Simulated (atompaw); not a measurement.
# What one change does to a pseudopotential (Fm (Z = 100), PAW (atompaw))

```
Element                 : fermium (Fm)
Generator               : atompaw 4.2.0.5
Type                    : PAW
Functional              : PBE
Relativity              : scalar-relativistic
Frozen core             : [Xe] 4f14 5d10
Valence charge          : 22
Reference configuration : 5f12 6s2 6p6 6d0 7s2 7p0
Partial waves           : 6s (bound); 7s (bound); 6p (bound); 7p (bound, empty); 6d (bound, empty); 6d channel at 4 Ry; 5f (bound); 5f channel at 0.05 Ry
Local potential         : troulliermartins scheme with l = 4 at 0 Ry, radius 2.30 bohr
Core correction         : smooth core density matched at 2.60 bohr
Augmentation charge     : besselshape compensation charge, radius 2.55 bohr; PAW radius 3.00 bohr; waves and projectors: bloechl
```

All-electron outer shells of the reference configuration (PBE, scalar-relativistic, ld1.x):

| shell | level (eV) | outermost node (bohr) | outermost maximum (bohr) |
| --- | --- | --- | --- |
| 5p | -282.10 | 0.36 | 0.61 |
| 5d | -136.49 | 0.37 | 0.68 |
| 6s | -60.07 | 0.66 | 1.14 |
| 6p | -24.90 | 0.76 | 1.39 |
| 5f | -4.97 | 0.37 | 0.82 |
| 7s | -4.05 | 1.50 | 3.18 |
| 7p | -0.83 | 2.00 | 5.05 |
| 6d | -0.50 | 0.91 | 2.45 |

Change: all radii scaled by about 1.14 (s 2.38, p 3.18, d 3.40, f 1.20 bohr); local potential troulliermartins scheme with l = 4 at 0 Ry, radius 2.62 bohr; augmentation besselshape compensation charge, radius 2.90 bohr; PAW radius 3.40 bohr; waves and projectors: bloechl; core correction smooth core density matched at 2.96 bohr.

Cutoffs: the cutoffs (Ry, on a coarse ladder) from which the occupation-weighted sum of valence levels, in a spherical-Bessel basis at the reference potential, stays within 10 and 1 mRy of its value at 400 Ry; they do not see the model core or the augmentation charge, which bear on the density cutoff.

**Question.** What does the change do?

**Answer.** The potential gets softer (45 Ry and 55 Ry → 30 Ry and 40 Ry); neither file shows a bound ghost. A larger radius leaves more room for a smooth pseudo-wave, so fewer plane waves are needed.

| quantity | base | changed |
| --- | --- | --- |
| cutoff, loose | 45 Ry | 30 Ry |
| cutoff, tight | 55 Ry | 40 Ry |
| loose cutoff by channel (10 mRy a level) | s 18 Ry, p 25 Ry, f 35 Ry | s 15 Ry, p 18 Ry, f 25 Ry |
| bound ghosts | none | none |
| lowest overlap eigenvalue by channel | s 0.26, p 0.45, d 0.62, f 1.00 | s 0.44, p 0.62, d 0.74, f 0.91 |

 The cutoffs see the waves, projectors and local potential, not the compensation charge or the core.

Of two timed runs behind this, the shorter took 33 s of wall time and the longer 34 s, on one thread (processor not recorded).
